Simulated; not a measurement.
C2H6GeSi (`C#[C][GeH2][SiH3]`), relaxed with RKS PBE-D4/def2-SVP from a rough embedded geometry. The force threshold is 0.03 eV/Å; the program also tests the step.

Total charge 0; spin multiplicity 1.

Start:

```xyz
10

C     2.521    0.787   -0.716
C     1.650    0.313   -0.132
Ge    0.234   -0.496    0.767
Si   -1.772   -0.083   -0.250
H     3.375    1.292   -1.235
H     0.164    0.018    2.254
H     0.422   -2.073    0.819
H    -1.698   -0.553   -1.646
H    -1.992    1.453   -0.281
H    -2.904   -0.658    0.421
```

By how much does the energy fall, and how many steps does the optimiser take? (Estimate.)

The program gave: 54.76 kJ/mol, in 4 steps.

Which bonds change most? (Best estimate.)

Computed: Ge3–Si4 from 2.286 to 2.395 Å; C1–C2 from 1.151 to 1.228 Å; Si4–H10 from 1.436 to 1.506 Å; Si4–H9 from 1.552 to 1.504 Å.

Give the relaxed structure. (Estimate.)

Computed: 
```xyz
10

C     2.574    0.826   -0.727
C     1.676    0.277   -0.092
Ge    0.228   -0.548    0.839
Si   -1.814   -0.024   -0.299
H     3.372    1.306   -1.278
H     0.222   -0.013    2.295
H     0.485   -2.078    0.873
H    -1.755   -0.538   -1.711
H    -2.017    1.465   -0.316
H    -2.970   -0.673    0.415
```
